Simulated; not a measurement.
A set of 12 reactions (substitution), with CCSD(T)/CBS values in kJ/mol:

```tsv
reaction	ΔE
`C=C(F)C(=N)O` + HCl → `N=C(O)Cl` + `C=CF`	31.7
`C#[C][Ga]([F])[F]` + `SS` → `C#CSS` + `[F][GaH][F]`	63.9
`CC[Si]N` + `NC(O)O` → `COC(N)O` + `C[Si]N`	37.1
`O=COC(F)(F)F` + `S=CS` → `O=CSC=S` + `OC(F)(F)F`	-5.0
`C=C(N)[O][GeH3]` + HCl → `C=C(N)Cl` + `[OH][GeH3]`	12.5
`[TeH]CI` + `O[SiH3]` → `[SiH3]OCI` + H₂Te	47.2
`C[S][Al]([CH3])[F]` + `CC(=O)O` → `COC(C)=O` + `C[S][AlH][F]`	90.2
`[CH3][GaH][GeH2][F]` + `O[Si]S` → `CS[Si]O` + `[F][GeH2][GaH2]`	42.5
`OCS[SiH3]` + `BN` → `BNCO` + `[SiH3]S`	-5.3
`F[SiH2]C(F)[SiH3]` + `BS` → `BSC(F)[SiH3]` + `F[SiH3]`	30.9
`C=C[SiH](F)N[SiH2]Cl` + `O[SiH2][SiH3]` → `C=CO[SiH2][SiH3]` + `F[SiH2]N[SiH2]Cl`	76.6
`S=C[CH2][GeH3]` + CH₃OH → `COCC=S` + GeH₄	73.0
```

Calculated with an electronic-structure code (gas phase, PBE0-D4/def2-TZVP geometries, no zero-point term in ΔE). CCSD(T)/CBS adds triple-zeta CCSD(T) − MP2 to the extrapolated MP2 energy (def2 sets, frozen cores). This one scheme is used for every species. DFT in def2-TZVPP. def2 core potentials past Kr. For Ga, Ge, I, Te outer-core shells are correlated without core-valence functions, which leaves a few kJ/mol of doubt a bond. Scalar relativity is left out up to krypton. Each species was taken in one conformer, which may not be the lowest.

(1) Give the mean, mean absolute and largest difference (level minus CCSD(T)/CBS, kJ/mol) for: PBE-D4, PBE0-D4, ωB97X-V, B2PLYP, PBE, r2SCAN, HF/def2-TZVPP, MP2/def2-TZVPP, SCS-MP2/def2-TZVPP, CCSD(T)/def2-TZVPP, HF/def2-QZVPP, SCS-MP2/def2-QZVPP, HF/CBS(def2), CCSD/CBS(def2). (Estimate.)

The largest T1 diagnostic in the set is 0.019, for `O=CSC=S` (customary mark 0.02).

CCSD(T)/CBS is a level of theory with its own doubt, and the functionals carry their triple-zeta basis error, so these figures describe this set and don't rank the functionals.

## Answers

(1) The program gave:
```
             level  mean  mean absolute  largest
            PBE-D4  -6.3            7.4    -26.9
           PBE0-D4  -3.8            4.7    -16.7
           ωB97X-V  -4.2            6.7    -14.5
            B2PLYP  -4.2            4.6     -9.6
               PBE  -7.3            7.9    -25.2
            r2SCAN  -4.6            5.8    -17.2
     HF/def2-TZVPP  -4.7           12.3    -19.3
    MP2/def2-TZVPP   0.8            2.0      5.2
SCS-MP2/def2-TZVPP  -1.5            2.3     -4.5
CCSD(T)/def2-TZVPP  -0.7            3.6     -7.8
     HF/def2-QZVPP  -5.0           12.4     19.2
SCS-MP2/def2-QZVPP  -1.2            2.1      4.4
      HF/CBS(def2)  -5.1           12.4     19.2
    CCSD/CBS(def2)   0.5            1.4      3.9
```

Wall-clock times of runs on species here (2 to 14 atoms): PBE-D4/def2-TZVPP single point (47 runs), 0.25 to 4 s each on 2 to 4 threads, plus one NVIDIA H100 GPU for one of the runs; wB97X-V/def2-TZVPP single point (47 runs), 0.6 to 13 s each on 2 to 4 threads, plus one NVIDIA H100 GPU for one of the runs; PBE0-D4/def2-TZVP relaxation (47 runs), 0.65 to 89 s each on 2 to 4 threads, plus one NVIDIA H100 GPU for one of the runs; PBE0-D4/def2-TZVP vibrational analysis (39 runs), 1.5 s to 4.2 min each on 2 to 4 threads. They ran on various AMD EPYC, Arm Neoverse and Intel Xeon processors (where recorded). Some hosts and some GPUs were shared, and the program was a development build.
